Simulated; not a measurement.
Species: Hf II. Configuration: [Xe] 4f14 5d1 6s2. Calculated with a radial shooting solver on a logarithmic mesh with Libxc functionals: non-relativistic Kohn-Sham, B86b exchange with PBE correlation, spin-polarised, spherical densities, point nucleus; open shells are filled with parallel spins first (spin-orbit coupling, left out, can overturn this in heavy ions); relativity is left out, which matters for an element this heavy.

Unscreened Slater integrals over Kohn-Sham orbitals (cm^-1). They are taken over the spin-up orbitals. Empty in this configuration: 6p.

\begin{tabular}{lr}
integral & value \\ \hline
F0(6s,6s) & 59441 \\
F0(6s,5d) & 69376 \\
G2(6s,5d) & 17507 \\
F0(6s,4f) & 78069 \\
G3(6s,4f) & 2223.6 \\
F0(6s,5p) & 73877 \\
G1(6s,5p) & 5222.4 \\
F0(6s,6p) & 53207 \\
G1(6s,6p) & 34518 \\
F0(5d,5d) & 96347 \\
F2(5d,5d) & 49098 \\
F4(5d,5d) & 32010 \\
F0(5d,4f) & 126190 \\
F2(5d,4f) & 27385 \\
F4(5d,4f) & 12677 \\
G1(5d,4f) & 11055 \\
G3(5d,4f) & 9278.8 \\
G5(5d,4f) & 7136.9 \\
F0(5d,5p) & 112980 \\
F2(5d,5p) & 53976 \\
G1(5d,5p) & 64117 \\
G3(5d,5p) & 39258 \\
F0(5d,6p) & 59213 \\
F2(5d,6p) & 20511 \\
G1(5d,6p) & 11372 \\
G3(5d,6p) & 8797.7 \\
F0(4f,4f) & 312640 \\
F2(4f,4f) & 149360 \\
F4(4f,4f) & 93873 \\
F6(4f,4f) & 67582 \\
F0(4f,5p) & 176010 \\
F2(4f,5p) & 54214 \\
G2(4f,5p) & 24013 \\
G4(4f,5p) & 19219 \\
F0(4f,6p) & 64801 \\
F2(4f,6p) & 6382.5 \\
G2(4f,6p) & 1626.4 \\
G4(4f,6p) & 1465.5 \\
F0(5p,5p) & 143240 \\
F2(5p,5p) & 77240 \\
F0(5p,6p) & 62002 \\
F2(5p,6p) & 13808 \\
G0(5p,6p) & 2613.1 \\
G2(5p,6p) & 3503.0 \\
F0(6p,6p) & 48902 \\
F2(6p,6p) & 26695 \\
\end{tabular}

Derived for the open shells (J is the average intra-shell exchange parameter used in DFT+U). 5d: Racah B = F2/49 - 5 F4/441 = 639.1 cm^-1, C = 35 F4/441 = 2540 cm^-1, C/B = 3.98, F4/F2 = 0.652, J = (F2 + F4)/14 = 5793 cm^-1.

The run behind this took 0.28 s on one thread (processor not recorded).
